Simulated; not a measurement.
Results of a calculation; reference values are marked as such.
Ionisation of Th+, [Rn] 6d1 7s2, to Th2+, [Rn] 5f1 6d1, under several functionals. Scalar-relativistic Kohn-Sham, spin-polarised, spherical densities, point nucleus; open shells are filled with parallel spins first (spin-orbit coupling, left out, can overturn this in heavy ions); a radial shooting solver on a logarithmic mesh with Libxc functionals.

functional         E(Th+) (hartree)  Exc (hartree)  IE (eV)  -e(HOMO) (eV)  <r> HOMO (bohr)  IE error (eV)
PBE                     -26447.3905      -453.2076   11.711          9.774            2.838         -0.389
AM05                    -26434.6608      -440.5952   11.591          9.763            2.832         -0.509
PW91                    -26449.5728      -455.3807   11.758          9.818            2.838         -0.342
XLYP                    -26449.9102      -455.6871   11.997          9.540            2.850         -0.103
Wu-Cohen GGA            -26445.8061      -451.6244   11.656          9.804            2.838         -0.444
revPBE                  -26447.8907      -453.7116   11.548          9.749            2.835         -0.552
exchange-only B88       -26443.7717      -449.5217   11.495          8.938            2.880         -0.605

NIST Atomic Spectra Database: 12.1 eV (measured). Closest: XLYP. The Delta-SCF values span 0.50 eV, the total energies 15.25 hartree. The highest occupied level is 6d. Open shells are spherical and high-spin; term and fine-structure splittings are not resolved. Spin-orbit splitting is averaged out at the scalar-relativistic level.

Run times: 14 timed runs behind this needed 0.38 to 0.42 s of wall time each (median 0.4 s), on one thread (processor not recorded).
